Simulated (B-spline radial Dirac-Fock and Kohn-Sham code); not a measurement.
# Core-level shifts of fermium with charge state

Calculated with a radial B-spline solver, using ΔSCF Dirac-Fock with Breit, self-energy and vacuum polarisation, finite nucleus, configuration average. Each ion is free and in its tabulated ground configuration. The model has no electron correlation.

Reference: Fm¹⁸⁺, [Xe] 4f14 5d10 5f2 6s2, with 2p1/2 27047.6 eV, 2p3/2 21273.5 eV, 5s 843.3 eV, 5p3/2 655.4 eV, 5d3/2 523.4 eV, Kα1 (K-L3) 121051.6 eV, Kβ1 (K-M3) 136501.9 eV, Lℓ (L3-M1) 13649.9 eV. Shifts from it, in eV (a dash: the subshell is empty, belongs to an open shell averaged over j, or its hole state is left out as unreliable):

```tsv
ion	configuration	2p1/2	2p3/2	5s	5p3/2	5d3/2	Kα1	Kβ1	Lℓ
Fm¹⁹⁺	[Xe] 4f14 5d10 5f1 6s2	+34.3	+34.5	+31.1	+29.8	+28.8	-0.63	-0.95	-0.42
Fm²⁰⁺	[Xe] 4f14 5d10 6s2	+69.6	+69.9	+62.8	+60.2	+58.2	-1.30	-1.92	-0.84
Fm²¹⁺	[Xe] 4f14 5d10 6s1	?	?	?	?	?	?	?	?
Fm²²⁺	[Xe] 4f14 5d10	+129.7	+129.7	+115.4	+112.5	+110.1	+0.68	+1.44	+0.82
Fm²³⁺	[Xe] 4f14 5d9	+172.5	+172.3	+149.9	+144.9	–	+0.77	+3.09	+2.21
```

Question: Give the missing shifts for Fm²¹⁺.

Answer: 2p1/2 +99.4, 2p3/2 +99.6, 5s –, 5p3/2 +86.2, 5d3/2 +84.0, Kα1 -0.56, Kβ1 -0.51, Lℓ +0.09 (eV).

Over this range L2 (2p1/2) moves by +172.5 eV and Kα1 by +0.8 eV: a line is a difference of two levels that shift in the same direction.
